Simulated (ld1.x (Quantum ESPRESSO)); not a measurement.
## Logarithmic derivatives: K (Z = 19), TM

```
Element                 : K
Generator               : ld1.x (Quantum ESPRESSO) 7.5
Type                    : norm-conserving Troullier–Martins (Kleinman–Bylander form)
Functional              : PBEsol
Relativity              : scalar-relativistic
Frozen core             : [Ne]
Valence charge          : 9
Reference configuration : 3s2 3p6 3d1 4s0 4p0
Partial waves           : 3p (bound): rc 1.65 bohr; 3d (bound): rc 4.20 bohr; 3s (bound): rc 1.50 bohr
Local potential         : the s channel
Core correction         : none
```

The phase is arctan(r·u′/u) with u = r·R(r), unwrapped; energies in Ry, scanned from -5 to 5 Ry. A pole is an energy at which the radial function vanishes at the test radius. The pseudo phase is shifted by a multiple of π to meet the all-electron one at the reference energy, and phase errors are pseudo minus all-electron; the curves can meet again beyond the range given. Levels narrower than the energy grid can be missing from the lists of poles.

| channel | radius (bohr) | reference energy (Ry) | poles, all-electron | poles, pseudo | unbroken range about the reference energy with phases within 0.05 rad | phase error 1 Ry above the reference energy (rad) |
| --- | --- | --- | --- | --- | --- | --- |
| s | 4.54 | -2.71 | 0.29, 2.88 | 0.27, 2.75 | below -0.3 | -0.000 |
| p | 4.54 | -1.50 | -1.48, 0.72, 3.38 | -1.48, 0.71, 3.29 | below 1.6 | -0.000 |
| d | 4.54 | -0.05 | 0.16, 1.57, 4.14 | 0.17, 2.02 | below 0.4 | +0.435 |

Phases in the p channel:

```json
{"E (Ry)": "-5.00", "all-electron": "1.470", "pseudo": "1.470"}
{"E (Ry)": "-4.74", "all-electron": "1.468", "pseudo": "1.468"}
{"E (Ry)": "-4.48", "all-electron": "1.464", "pseudo": "1.464"}
{"E (Ry)": "-4.22", "all-electron": "1.461", "pseudo": "1.461"}
{"E (Ry)": "-3.96", "all-electron": "1.457", "pseudo": "1.457"}
{"E (Ry)": "-3.70", "all-electron": "1.453", "pseudo": "1.453"}
{"E (Ry)": "-3.44", "all-electron": "1.448", "pseudo": "1.448"}
{"E (Ry)": "-3.18", "all-electron": "1.443", "pseudo": "1.443"}
{"E (Ry)": "-2.92", "all-electron": "1.437", "pseudo": "1.437"}
{"E (Ry)": "-2.66", "all-electron": "1.430", "pseudo": "1.430"}
{"E (Ry)": "-2.40", "all-electron": "1.422", "pseudo": "1.422"}
{"E (Ry)": "-2.14", "all-electron": "1.412", "pseudo": "1.412"}
{"E (Ry)": "-1.88", "all-electron": "1.399", "pseudo": "1.399"}
{"E (Ry)": "-1.62", "all-electron": "1.376", "pseudo": "1.376"}
{"E (Ry)": "-1.36", "all-electron": "-1.764", "pseudo": "-1.764"}
{"E (Ry)": "-1.10", "all-electron": "-1.797", "pseudo": "-1.797"}
{"E (Ry)": "-0.84", "all-electron": "-1.839", "pseudo": "-1.839"}
{"E (Ry)": "-0.58", "all-electron": "-1.911", "pseudo": "-1.911"}
{"E (Ry)": "-0.32", "all-electron": "-2.073", "pseudo": "-2.074"}
{"E (Ry)": "-0.06", "all-electron": "-2.733", "pseudo": "-2.744"}
{"E (Ry)": "0.20", "all-electron": "-4.220", "pseudo": "-4.230"}
{"E (Ry)": "0.46", "all-electron": "-4.582", "pseudo": "-4.587"}
{"E (Ry)": "0.72", "all-electron": "-4.711", "pseudo": "-4.715"}
{"E (Ry)": "0.98", "all-electron": "-4.794", "pseudo": "-4.799"}
{"E (Ry)": "1.24", "all-electron": "-4.878", "pseudo": "-4.888"}
{"E (Ry)": "1.50", "all-electron": "-5.017", "pseudo": "-5.041"}
{"E (Ry)": "1.76", "all-electron": "-5.449", "pseudo": "-5.579"}
{"E (Ry)": "2.02", "all-electron": "-7.033", "pseudo": "-7.178"}
{"E (Ry)": "2.28", "all-electron": "-7.561", "pseudo": "-7.595"}
{"E (Ry)": "2.54", "all-electron": "-7.703", "pseudo": "-7.720"}
{"E (Ry)": "2.80", "all-electron": "-7.771", "pseudo": "-7.783"}
{"E (Ry)": "3.06", "all-electron": "-7.815", "pseudo": "-7.825"}
{"E (Ry)": "3.32", "all-electron": "-7.848", "pseudo": "-7.857"}
{"E (Ry)": "3.58", "all-electron": "-7.876", "pseudo": "-7.887"}
{"E (Ry)": "3.84", "all-electron": "-7.904", "pseudo": "-7.918"}
{"E (Ry)": "4.10", "all-electron": "-7.937", "pseudo": "-7.957"}
{"E (Ry)": "4.36", "all-electron": "-7.981", "pseudo": "-8.015"}
{"E (Ry)": "4.62", "all-electron": "-8.055", "pseudo": "-8.135"}
{"E (Ry)": "4.88", "all-electron": "-8.232", "pseudo": "-8.587"}
```

Timing: the calculation behind this needed 2.2 s of wall time on one thread (processor not recorded).
